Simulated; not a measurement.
P IX, configuration [He] 2s2 2p2 6f1 (not the ground configuration). Method: scalar-relativistic Kohn-Sham, SCAN, spin-polarised, spherical densities, finite nucleus; open shells are filled with parallel spins first; meta-GGA in the generalised Kohn-Sham scheme; Fermi nuclear charge, rms radius 3.1889 fm; computed with a radial shooting solver on a logarithmic mesh with Libxc functionals.

Normalised radial functions P(r) = r R(r), r in bohr:

```
   r/bohr * 1s down, o 2p up (the largest magnitude, 2.8, reaches the edge; | marks zero, & curves that meet)
 0.003336 o      *
 0.004378 o        *
 0.005701 o           *
 0.007483 o              *
 0.009822 o                  *
  0.01289 o                       *
  0.01679 |o                           *
  0.02204 |o                                 *
  0.02892 | o                                       *
  0.03766 |  o                                            *
  0.04943 |   o                                                *
  0.06489 |      o                                               *
  0.08517 |         o                                           *
   0.1109 |             o                                 *
   0.1456 |                  o                  *
   0.1911 |                       o *
   0.2488 |              *            o
   0.3266 |     *                       o
   0.4286 | *                        o
   0.5626 *                    o
   0.7326 *            o
   0.9616 *     o
    1.262 * o
    1.644 &
    2.157 &
    2.832 &
    3.717 &
     4.84 &
    6.353 &
    8.338 &
    10.86 &
    14.25 &
```

1s down: eigenvalue -2420.8 eV, 0 radial nodes, <r> = 0.103 bohr, 90 % of the charge inside 0.183 bohr. 2p up: eigenvalue -394.74 eV, 0 radial nodes, <r> = 0.409 bohr, 90 % of the charge inside 0.663 bohr.

Time and hardware: the calculation behind this took 0.14 s of wall time on one thread (processor not recorded).
